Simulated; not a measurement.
Reactions of C₂H₉NOSi, SMILES `CC(N)O[SiH3]`.

Gas-phase electronic energies from the program, PBE0-D4/def2-TZVP geometries. CBS: MP2 limit from def2 TZ/QZ plus the TZ coupled-cluster correction, frozen cores. This one scheme is used for every species. DFT in def2-TZVPP. def2 core potentials past Kr. For Br, In, Sb outer-core shells are correlated without core-valence functions, which leaves a few kJ/mol of doubt a bond. Scalar relativity is left out up to krypton. One conformer a species, not always the lowest.

```csv
reaction,CCSD(T)/CBS(def2) (eV)
`CC(N)O[SiH3]` → `CCO[SiH2]N`,-1.09
`CC(N)O[SiH3]` + `N[SiH](O)S` → `N[SiH](O)S[SiH3]` + `CC(N)O`,0.24
`CC(N)O[SiH3]` + `[SiH3][SbH2]` → `[SiH3][SbH][SiH3]` + `CC(N)O`,?
`CC(N)O[SiH3]` → `C[SiH2]C(N)O`,?
`CC(N)O[SiH3]` + `[OH][In]([OH])[OH]` → `[OH][In]([OH])[O][SiH3]` + `CC(N)O`,-0.15
`CC(N)O[SiH3]` → `C[SiH2]NCO`,0.15
`CC(N)O[SiH3]` + `OB(O)Br` → `OB(Br)O[SiH3]` + `CC(N)O`,-0.05
`CC(N)O[SiH3]` → `CC(N)O` + `[SiH2]`,?
`CC(N)O[SiH3]` + H₂ → `CCO[SiH3]` + NH₃,-0.60
`CC(N)O[SiH3]` → `CN([SiH3])CO`,0.94
```

(1) Fill in the missing values. (Estimate.)

Largest T1 diagnostic: 0.017, for `[OH][In]([OH])[OH]`.

## Answers

(1) The calculation gave: `CC(N)O[SiH3]` + `[SiH3][SbH2]` → `[SiH3][SbH][SiH3]` + `CC(N)O`: +0.45 eV; `CC(N)O[SiH3]` → `C[SiH2]C(N)O`: +0.91 eV; `CC(N)O[SiH3]` → `CC(N)O` + `[SiH2]`: +3.35 eV.

Wall times of runs on species here (2 to 14 atoms): PBE0-D4/def2-TZVPP single point (18 runs), 0.05 to 4.9 s each on 2 to 4 threads; PBE0-D4/def2-TZVP vibrational analysis (16 runs), 0.15 s to 4.6 min each on 2 to 4 threads, plus one NVIDIA H100 GPU for one of the runs. They ran on various AMD EPYC, Arm Neoverse and Intel Xeon processors (where recorded). Some hosts and some GPUs were shared with other jobs. The program was a development build.
